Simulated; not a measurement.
closo-2,3-C2B3 (C2H5B3), relaxed as a singlet with RKS PBE0-D4/def2-SVP, starting from the GFN2-xTB geometry. Force threshold 0.02 eV/Å.

Start:

Cartesian coordinates in Å:
```
C 0.3462 -0.5556 0.6140
C -0.8474 -0.0514 -0.2902
B 0.3988 -0.7440 -0.9350
B -0.3259 0.8343 0.8890
B 0.6459 0.7844 -0.4148
H 0.5269 -1.3121 1.3518
H -1.8715 -0.3065 -0.4788
H 0.5887 -1.6177 -1.6738
H -0.7927 1.3725 1.8046
H 1.3311 1.5961 -0.8668
```

(1) Estimate the energy that the relaxation releases and the steps that it takes.

(2) Does the start keep its bonding and symmetry?

(3) Predict the relaxed structure.

Results:

(1) 2.5 kcal/mol, in 9 steps; 4.9 s on 4 threads of AMD EPYC 9R45 on a shared host. The force fell under the threshold at step 5, but the optimiser went on. No frequencies were taken in this run, so the end may be a saddle point.

(2) By distances, no bond broke or formed. The bond that changes most is B3–B5, from 1.63 to 1.69 Å (atoms count from 1). Point group C2v at the start, Cs at the end, both within 0.05 Å.

(3) 
```xyz
10

C     0.3564   -0.5497    0.6090
C    -0.8405   -0.0458   -0.3014
B     0.3651   -0.7839   -0.9135
B    -0.3495    0.8253    0.9166
B     0.6267    0.8021   -0.3802
H     0.5793   -1.2827    1.3842
H    -1.8947   -0.2409   -0.4978
H     0.6349   -1.6105   -1.7259
H    -0.8492    1.3490    1.8630
H     1.3716    1.5371   -0.9539
```
Bond lengths: 6 × B–C 1.54 to 1.70 Å; 2 × B–B 1.62 to 1.69 Å; 1 × C–C 1.59 Å; 3 × B–H 1.19 Å; 2 × C–H 1.09 Å.
